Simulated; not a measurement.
Sb2+, 49 electrons, occupied as [Kr] 4d10 5s2 5p0.75 6s0.25 (fractional occupations, a model configuration). All-electron calculation, scalar-relativistic Kohn-Sham, PW91, spin-polarised, spherical densities, point nucleus; open shells are filled with parallel spins first (spin-orbit coupling, left out, can overturn this in heavy ions). Program: a radial shooting solver on a logarithmic mesh with Libxc functionals.

Normalised radial functions P(r) = r R(r), r in bohr:

r,4d up,5s up,6s up
0.001555,0.0000,0.0310,0.0143
0.001811,0.0000,0.0351,0.0162
0.002125,0.0000,0.0401,0.0185
0.002474,0.0000,0.0452,0.0208
0.00288,0.0000,0.0509,0.0235
0.003352,0.0001,0.0571,0.0263
0.003903,0.0001,0.0637,0.0294
0.004543,0.0002,0.0707,0.0326
0.005289,0.0003,0.0780,0.0359
0.006158,0.0004,0.0853,0.0393
0.007168,0.0006,0.0924,0.0426
0.008412,0.0009,0.0993,0.0457
0.009793,0.0014,0.1047,0.0482
0.0114,0.0021,0.1084,0.0499
0.01327,0.0032,0.1097,0.0505
0.01545,0.0049,0.1077,0.0496
0.01799,0.0073,0.1014,0.0467
0.02094,0.0109,0.0899,0.0414
0.02438,0.0162,0.0722,0.0332
0.02838,0.0237,0.0477,0.0220
0.0333,0.0352,0.0146,0.0067
0.03877,0.0505,-0.0230,-0.0106
0.04514,0.0717,-0.0646,-0.0298
0.05255,0.1001,-0.1067,-0.0491
0.06117,0.1374,-0.1442,-0.0664
0.07121,0.1848,-0.1707,-0.0786
0.0829,0.2427,-0.1789,-0.0823
0.09651,0.3103,-0.1622,-0.0746
0.1124,0.3842,-0.1166,-0.0535
0.1319,0.4621,-0.0386,-0.0175
0.1535,0.5258,0.0558,0.0260
0.1787,0.5661,0.1534,0.0709
0.208,0.5677,0.2318,0.1069
0.2422,0.5154,0.2666,0.1225
0.2819,0.3983,0.2384,0.1088
0.3282,0.2137,0.1413,0.0633
0.3821,-0.0290,-0.0112,-0.0076
0.4448,-0.3072,-0.1852,-0.0877
0.522,-0.6011,-0.3391,-0.1571
0.6077,-0.8411,-0.4074,-0.1851
0.7075,-1.0064,-0.3665,-0.1605
0.8236,-1.0747,-0.2130,-0.0827
0.9588,-1.0449,0.0246,0.0327
1.116,-0.9348,0.2960,0.1579
1.299,-0.7739,0.5447,0.2604
1.513,-0.5936,0.7237,0.3108
1.761,-0.4210,0.8053,0.2892
2.067,-0.2676,0.7816,0.1832
2.406,-0.1577,0.6729,0.0170
2.801,-0.0831,0.5150,-0.1809
3.261,-0.0385,0.3486,-0.3670
3.796,-0.0154,0.2069,-0.4989
4.419,-0.0052,0.1062,-0.5481
5.144,-0.0014,0.0463,-0.5102
5.989,-0.0003,0.0167,-0.4087
6.972,-0.0001,0.0049,-0.2846
8.182,0.0000,0.0010,-0.1649
9.525,0.0000,0.0002,-0.0775
11.09,0.0000,0.0000,-0.0287
12.91,0.0000,0.0000,-0.0084
15.03,0.0000,0.0000,-0.0019

4d up: eigenvalue -53.047 eV, 1 radial node at r = 0.376 bohr, <r> = 1.03 bohr, 90 % of the charge inside 1.58 bohr. 5s up: eigenvalue -30.703 eV, 4 radial nodes at r = 0.0354, 0.141, 0.378, 0.945 bohr, <r> = 2.08 bohr, 90 % of the charge inside 3.00 bohr. 6s up: eigenvalue -10.542 eV, 5 radial nodes at r = 0.0354, 0.141, 0.377, 0.921, 2.44 bohr, <r> = 4.77 bohr, 90 % of the charge inside 6.80 bohr.

Time and hardware: the calculation behind this needed 0.26 s (wall time) on one thread (processor not recorded).
